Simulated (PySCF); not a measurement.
chromium atom (Cr), septet.

The PySCF input:
```python
from pyscf import gto, scf, dft

mol = gto.M(
    atom='''
Cr    0.00000000    0.00000000    0.00000000
''',
    basis='def2-tzvp',
    spin=6,
    verbose=4,
)

mf = dft.UKS(mol)
mf.xc = 'tpss'
mf.kernel()
mf.analyze()
```

Q: What does this run give for the total energy, HOMO energy, dipole moment, <S^2>?

A: 
- total energy = -2088.925296 Ry
- HOMO energy = -3.78 eV
- dipole moment = 0.00 D
- <S^2> = 12.000

These values belong to the state on which the SCF converged, which isn't shown to be the lowest.
